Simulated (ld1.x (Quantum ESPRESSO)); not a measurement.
## Scattering properties, TM potential for Mg (Z = 12)

- Element: Mg (Z = 12)
- Generator: ld1.x (Quantum ESPRESSO) 7.5
- Type: norm-conserving Troullier–Martins (Kleinman–Bylander form)
- Functional: LDA (PZ)
- Relativity: scalar-relativistic
- Frozen core: [Ne]
- Valence charge: 2
- Reference configuration: 3s1.5 3p0.5
- Partial waves: 3p (bound): rc 3.70 bohr; 3d channel at 0.45 Ry: rc 2.90 bohr; 3s (bound): rc 2.65 bohr
- Local potential: the s channel
- Core correction: none

The phase is arctan(r·u′/u) with u = r·R(r), unwrapped; energies in Ry, scanned from -2 to 5 Ry. A pole is an energy at which the radial function vanishes at the test radius. The pseudo phase is shifted by a multiple of π to meet the all-electron one at the reference energy, and phase errors are pseudo minus all-electron; the curves can meet again beyond the range given. Levels narrower than the energy grid can be missing from the lists of poles.

```
channel  radius (bohr)  reference energy (Ry)  poles, all-electron  poles, pseudo  unbroken range about the reference energy with phases within 0.05 rad  phase error 1 Ry above the reference energy (rad)
      s           3.99                  -0.39          -0.08, 2.65    -0.08, 2.36                                                              below 0.8                                             -0.021
      p           3.99                  -0.13           0.41, 3.12     0.38, 1.70                                                              below 0.7                                             -0.143
      d           3.99                   0.45           1.03, 3.46     1.04, 3.58                                                              below 2.0                                             +0.002
```

Phases in the s channel:

```json
{"E (Ry)": "-2.00", "all-electron": "1.370", "pseudo": "1.370"}
{"E (Ry)": "-1.52", "all-electron": "1.327", "pseudo": "1.327"}
{"E (Ry)": "-1.04", "all-electron": "1.227", "pseudo": "1.226"}
{"E (Ry)": "-0.56", "all-electron": "0.450", "pseudo": "0.449"}
{"E (Ry)": "-0.08", "all-electron": "-1.570", "pseudo": "-1.571"}
{"E (Ry)": "0.40", "all-electron": "-1.801", "pseudo": "-1.809"}
{"E (Ry)": "0.88", "all-electron": "-2.260", "pseudo": "-2.366"}
{"E (Ry)": "1.36", "all-electron": "-4.152", "pseudo": "-4.284"}
{"E (Ry)": "1.84", "all-electron": "-4.551", "pseudo": "-4.598"}
{"E (Ry)": "2.32", "all-electron": "-4.665", "pseudo": "-4.705"}
{"E (Ry)": "2.80", "all-electron": "-4.730", "pseudo": "-4.787"}
{"E (Ry)": "3.28", "all-electron": "-4.789", "pseudo": "-4.915"}
{"E (Ry)": "3.76", "all-electron": "-4.870", "pseudo": "-5.798"}
{"E (Ry)": "4.24", "all-electron": "-5.082", "pseudo": "-7.599"}
{"E (Ry)": "4.72", "all-electron": "-6.775", "pseudo": "-7.763"}
```

Time and hardware: the calculation behind this took 1 s (wall time) on one thread (processor not recorded).
